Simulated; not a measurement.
Reactions of C$_{4}$H$_{7}$F, SMILES `CC1(F)CC1`.

Isolated molecules relaxed with PBE0-D4/def2-TZVP; ΔE leaves out vibrations. CCSD(T)/CBS adds triple-zeta CCSD(T) − MP2 to the extrapolated MP2 energy (def2 sets, frozen cores). This one scheme is used for every species. Triplets are unrestricted, without spin–orbit coupling. Elements past krypton have def2 core potentials. For I outer-core shells are correlated without core-valence functions, which leaves a few kJ/mol of doubt a bond. Each species was taken in one conformer, which may not be the lowest.

Task: Order these by ΔE at CCSD(T)/CBS, lowest first. (Estimate.)
A. `CC1(F)CC1` + `C#CO` → `C#COC` + `FC1CC1`
B. `CC1(F)CC1` → `FC1CC1` + `[CH2]` (triplet)
C. `CC1(F)CC1` → `CC(C)=CF`
D. `CC1(F)CC1` + H₂ → `FC1CC1` + CH₄
E. `CC1(F)CC1` + HI → `FC1(I)CC1` + CH₄

Result: D (-0.47 eV), C (-0.33 eV), E (+0.22 eV), A (+0.66 eV), B (+4.74 eV).

Largest T1 diagnostic: 0.013, for `C#CO`.

Wall times of runs on species here: PBE0-D4/def2-TZVP vibrational analysis (8 runs), 0.15 s to 2.1 min each. They ran on 2 to 4 threads of various AMD EPYC and Arm Neoverse processors (where recorded). Some shared hosts; development build.
